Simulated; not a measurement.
Trial structure: C2H4Ge2, drawn as [H][Ge@SP3]1=[CH][Ge@H]1[CH].

```xyz
8

C      2.2209     0.2883    -0.5475
C     -0.8665    -0.9320    -0.5189
Ge    -1.4768     0.5955     0.1962
Ge     0.7289    -0.4267     0.4374
H      2.0488     1.3524    -0.8679
H     -1.2610    -1.7237    -1.1742
H     -2.3077     1.7859     0.6113
H      0.9134    -0.9398     1.8636
```
Charge 0, spin multiplicity 1.

### Question
Describe the outcome of relaxing it with B3LYP (VWN5)/def2-TZVP, restricted as run.

### Answer
After 49 energy evaluations the energy has fallen by 124.1 kcal/mol and it rearranges, SMILES [CH]1[C@@H]2[GeH][Ge@H]12. Against the intended bonding: Newly counted as bonds: C1–C2 (3.32 → 1.34 Å). The end point (C1): minimum.

Final geometry:
Bonds (Å): C1–C2 1.344, C1–Ge4 1.920, C1–H5 1.083, C2–Ge3 2.113, C2–Ge4 2.254, C2–H6 1.092, Ge3–Ge4 2.528, Ge3–H7 1.605, Ge4–H8 1.572; angles (°): C2–C1–Ge4 85.5, C2–C1–H5 129.6, Ge4–C1–H5 140.3, C1–C2–Ge3 120.4, C1–C2–Ge4 58.1, C1–C2–H6 123.6, Ge3–C2–Ge4 70.6, Ge3–C2–H6 116.0, Ge4–C2–H6 152.9, C2–Ge3–Ge4 57.3, C2–Ge3–H7 95.7, Ge4–Ge3–H7 92.5, C1–Ge4–C2 36.5, C1–Ge4–Ge3 84.5, C1–Ge4–H8 107.6, C2–Ge4–Ge3 52.1, C2–Ge4–H8 120.5, Ge3–Ge4–H8 141.4.

Another start of this set ends 20.2 kcal/mol lower at this level ([CH3][Ge]1=[Ge]=[CH]1; Cs). The multiplicity was held at 1; other spin states were not compared, and one may lie lower. Bonds are judged by distance (1.2 times the sum of covalent radii, 1.32 for bridging hydrogen, 1.5 where pieces are held stiffly; atoms across a flat four-ring of two O, N, S or halogen bridges, and doubly bridged s-block atoms, are not joined).
